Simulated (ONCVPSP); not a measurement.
## PBEsol ONCV dataset for Re, scalar-relativistic all-electron reference.

* Element: Re (Z = 75)
* Generator: ONCVPSP 4.0.1
* Type: optimised norm-conserving Vanderbilt (ONCV)
* Functional: PBEsol
* Relativity: scalar-relativistic
* Frozen core: [Kr] 4d10 4f14
* Valence charge: 15
* Reference configuration: 5s2 5p6 5d5 (charge +2)
* Partial waves: 5s: rc 1.20 bohr, ncon 4, nbas 8, qcut 4.9 1/bohr, 2 projectors, debl 1.2 Ha; 5p: rc 1.60 bohr, ncon 3, nbas 6, qcut 7.1 1/bohr, 2 projectors, debl 2.6 Ha; 5d: rc 1.90 bohr, ncon 4, nbas 9, qcut 9.9 1/bohr, 1 projector
* Local potential: polynomial inside 1.20 bohr (lpopt 5, dvloc0 0 Ha)
* Core correction: none

In the s channel the program set the typed energies aside and used -3.745, 0.250 Ha.

All-electron outer shells of the reference configuration (PBEsol, scalar-relativistic, ld1.x):

| shell | level (eV) | outermost node (bohr) | outermost maximum (bohr) |
| --- | --- | --- | --- |
| 5p | -63.68 | 0.56 | 1.06 |
| 4f | -58.96 | – | 0.41 |
| 5d | -21.45 | 0.62 | 1.41 |

Q: Does the generator finish with these settings?

A: Yes, a potential is produced and its reference levels are reproduced.

Q: Estimate the cutoffs (Ha) at which the residual kinetic energy of the hardest occupied pseudo-wave falls to 1 and 0.1 mHa per electron.

A: 121 Ha and 156 Ha.

Q: Does the potential have ghost states?

A: No bound ghost flagged; GHOST(+) flagged for s at 213.8 eV.

Q: Which valence shell sets the plane-wave cutoff?

A: 5s: 121 Ha for 1 mHa per electron, against 17 Ha for 5d.

Q: Tests: 5s2 5p6 5d5 6s2; 5s2 5p6 5d5 6s1; 5s2 5p6 5d4; 5s2 5p6 5d5 6s1.5. Which has the largest error in its energy relative to the reference configuration, and how large is it?

A: 5s2 5p6 5d5 6s2, with +12 meV (all-electron minus pseudo) on -25.64 eV.

Run time: the ONCVPSP run behind this took 3.8 s on one thread (processor not recorded).
